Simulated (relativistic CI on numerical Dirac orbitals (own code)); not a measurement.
Line list: Forbidden lines, Th64+

These numbers are calculated, not measured: Dirac-Coulomb-Breit CI, separate exchange-only KLI orbitals for each configuration, model QED, unscaled Slater integrals (own radial code, finite nucleus).

Configuration list (outside the closed core [Ne]): 3s2 3p6 3d8, 3s2 3p5 3d9, 3s2 3p4 3d10, 3s 3p6 3d9, 3p6 3d10, 3s 3p5 3d10, 3s2 3p6 3d7 4s, 3s2 3p6 3d7 4p, 3s2 3p4 3d9 4s, 3s2 3p6 3d7 4d, 3s2 3p4 3d9 4p, 3s2 3p5 3d8 4s, 3s2 3p6 3d7 4f, 3s2 3p4 3d9 4d, 3s2 3p5 3d8 4p, 3s 3p5 3d9 4s, 3s2 3p6 3d6 4s2, 3s 3p5 3d9 4p, 3s2 3p5 3d8 4d, 3s2 3p6 3d6 4s 4p, 3s 3p6 3d8 4s, 3s 3p5 3d9 4d, 3s2 3p5 3d8 4f, 3s2 3p6 3d7 5s, 3s2 3p6 3d6 4s 4d, 3p6 3d9 4s, 3s2 3p6 3d6 4p2, 3s2 3p6 3d7 5p, 3s2 3p5 3d7 4s2, 3s 3p6 3d8 4p, 3s2 3p6 3d6 4p 4d, 3p6 3d9 4p, 3s2 3p6 3d7 5d, 3s2 3p5 3d7 4s 4p, 3s2 3p6 3d7 5f, 3s2 3p6 3d7 5g. Levels of other configurations are missing.

```tsv
λ vac (nm)	Lower	Upper	Type	A (s⁻¹)	log gf
0.43032	3s2 3p6 3d8 3F_4 [1]	3s2 3p6 3d7 4s 3F_4 [56]	E2	4.68e+09	-3.93
0.43131	3s2 3p6 3d8 1D_2 [2]	3s2 3p6 3d7 4s 1F_3 [58]	E2	2.49e+10	-3.31
0.43160	3s2 3p6 3d8 1S_0 [3]	3s2 3p6 3d7 4s 3D_2 [61]	E2	2.16e+10	-3.52
0.43161	3s2 3p6 3d8 3F_4 [1]	3s2 3p6 3d7 4s 1H_5 [55]	E2	4.48e+09	-3.86
0.43167	3s2 3p6 3d8 3F_4 [1]	3s2 3p6 3d7 4s 3P_2 [54]	E2	2.55e+10	-3.45
0.43201	3s2 3p6 3d8 3F_4 [1]	3s2 3p6 3d7 4s 3H_6 [51]	E2	2.61e+10	-3.02
0.43212	3s2 3p6 3d8 1D_2 [2]	3s2 3p6 3d7 4s 3F_4 [56]	E2	1.91e+10	-3.32
0.43237	3s2 3p6 3d8 3F_4 [1]	3s2 3p6 3d7 4s 5P_3 [50]	E2	9.85e+09	-3.71
0.43317	3s2 3p6 3d8 3F_4 [1]	3s2 3p6 3d7 4s 3F_4 [47]	E2	1.02e+10	-3.59
0.43319	3s2 3p6 3d8 3F_3 [4]	3s2 3p6 3d7 4s 5F_3 [79]	E2	2.16e+10	-3.37
0.43364	3s2 3p6 3d8 3F_4 [1]	3s2 3p6 3d7 4s 5F_5 [46]	E2	1.96e+10	-3.22
0.43377	3s2 3p6 3d8 1D_2 [2]	3s2 3p6 3d7 4s 3P_1 [52]	E2	2.12e+10	-3.75
0.43436	3s2 3p6 3d8 3F_4 [1]	3s2 3p6 3d7 4s 3F_3 [45]	E2	9.80e+09	-3.71
0.43442	3s2 3p6 3d8 1D_2 [2]	3s2 3p6 3d7 4s 5P_2 [49]	E2	1.40e+10	-3.70
0.43482	3s2 3p6 3d8 3F_4 [1]	3s2 3p6 3d7 4s 5F_4 [44]	E2	9.50e+09	-3.62
0.43623	3s2 3p6 3d8 3P_1 [7]	3s2 3p6 3d7 4s 5F_3 [79]	E2	9.24e+09	-3.73
0.43665	3s2 3p6 3d8 1D_2 [2]	3s2 3p6 3d7 4s 5F_4 [44]	E2	5.42e+09	-3.86
0.45518	3s2 3p6 3d8 1G_4 [6]	3s2 3p6 3d7 4s 3D_2 [61]	E2	2.40e+10	-3.43
0.45566	3s2 3p6 3d8 3P_1 [7]	3s2 3p6 3d7 4s 3D_1 [60]	E2	2.24e+10	-3.68
0.45734	3s2 3p6 3d8 3F_4 [1]	3s2 3p6 3d7 4s 1D_2 [37]	E2	1.67e+10	-3.58
0.45781	3s2 3p6 3d8 3F_4 [1]	3s2 3p6 3d7 4s 3D_3 [36]	E2	2.44e+10	-3.27
0.45871	3s2 3p6 3d8 3F_3 [4]	3s2 3p6 3d7 4s 1H_5 [55]	E2	1.13e+10	-3.41
0.45909	3s2 3p6 3d8 3F_3 [4]	3s2 3p6 3d7 4s 3P_1 [52]	E2	2.58e+10	-3.61
0.45923	3s2 3p6 3d8 3P_2 [5]	3s2 3p6 3d7 4s 3F_3 [57]	E2	2.08e+10	-3.34
0.45937	3s2 3p6 3d8 1D_2 [2]	3s2 3p6 3d7 4s 1D_2 [37]	E2	2.43e+10	-3.42
0.45944	3s2 3p6 3d8 1G_4 [6]	3s2 3p6 3d7 4s 1F_3 [58]	E2	2.40e+10	-3.27
0.45947	3s2 3p6 3d8 3F_4 [1]	3s2 3p6 3d7 4s 3P_2 [34]	E2	1.95e+10	-3.51
0.45965	3s2 3p6 3d8 3P_1 [7]	3s2 3p6 3d7 4s 3F_2 [59]	E2	1.78e+10	-3.55
0.45983	3s2 3p6 3d8 3F_3 [4]	3s2 3p6 3d7 4s 5P_2 [49]	E2	1.98e+10	-3.50
0.46020	3s2 3p6 3d8 1G_4 [6]	3s2 3p6 3d7 4s 3F_3 [57]	E2	1.00e+10	-3.65
0.46036	3s2 3p6 3d8 1G_4 [6]	3s2 3p6 3d7 4s 3F_4 [56]	E2	1.51e+10	-3.37
0.46047	3s2 3p6 3d8 3F_3 [4]	3s2 3p6 3d7 4s 3F_4 [47]	E2	2.75e+10	-3.10
0.46092	3s2 3p6 3d8 3P_2 [5]	3s2 3p6 3d7 4s 3P_2 [54]	E2	3.28e+10	-3.28
0.46121	3s2 3p6 3d8 1D_2 [2]	3s2 3p6 3d7 4s 1P_1 [35]	E2	5.60e+10	-3.27
0.46152	3s2 3p6 3d8 1D_2 [2]	3s2 3p6 3d7 4s 3P_2 [34]	E2	1.34e+10	-3.67
0.46181	3s2 3p6 3d8 3F_3 [4]	3s2 3p6 3d7 4s 3F_3 [45]	E2	3.37e+10	-3.12
0.46184	3s2 3p6 3d8 1G_4 [6]	3s2 3p6 3d7 4s 1H_5 [55]	E2	4.60e+10	-2.79
0.46184	3s2 3p6 3d8 3F_4 [1]	3s2 3p6 3d7 4s 3F_4 [33]	E2	5.40e+10	-2.81
0.46218	3s2 3p6 3d8 3P_1 [7]	3s2 3p6 3d7 4s 3P_2 [54]	E2	2.06e+10	-3.48
0.46230	3s2 3p6 3d8 1G_4 [6]	3s2 3p6 3d7 4s 3H_6 [51]	E2	4.67e+09	-3.71
0.46264	3s2 3p6 3d8 3P_2 [5]	3s2 3p6 3d7 4s 3F_4 [47]	E2	1.55e+10	-3.35
0.46264	3s2 3p6 3d8 3F_4 [1]	3s2 3p6 3d7 4s 5F_5 [32]	E2	1.47e+10	-3.29
0.46363	3s2 3p6 3d8 1G_4 [6]	3s2 3p6 3d7 4s 3F_4 [47]	E2	1.17e+10	-3.47
0.46392	3s2 3p6 3d8 1D_2 [2]	3s2 3p6 3d7 4s 3F_4 [33]	E2	1.93e+10	-3.25
0.46404	3s2 3p6 3d8 1S_0 [3]	3s2 3p6 3d7 4s 1D_2 [37]	E2	2.15e+10	-3.46
```

Terms are leading LS components. Brackets give the number of a level in order of energy, since labels repeat. The list gives strong lines, with weight on those to low levels, among the lowest 400 of 7795 levels, so that lines to higher ones, which can be the strongest, are missing. Levels whose partners in the same complex of configurations lie outside the list can be far off, and so can their lines. Rates are taken at the computed energies, electric ones in the length gauge.

At this charge energies of transitions that change n are usually good to better than 1 %, and those within a shell (Δn = 0) to a few per cent.

LS names give the leading component of a level, which can be under half, so a name can repeat, a term be missing and a line seem to break the LS rules.

Time and hardware: the calculation behind this took 11 s (wall time) on one thread (processor not recorded).
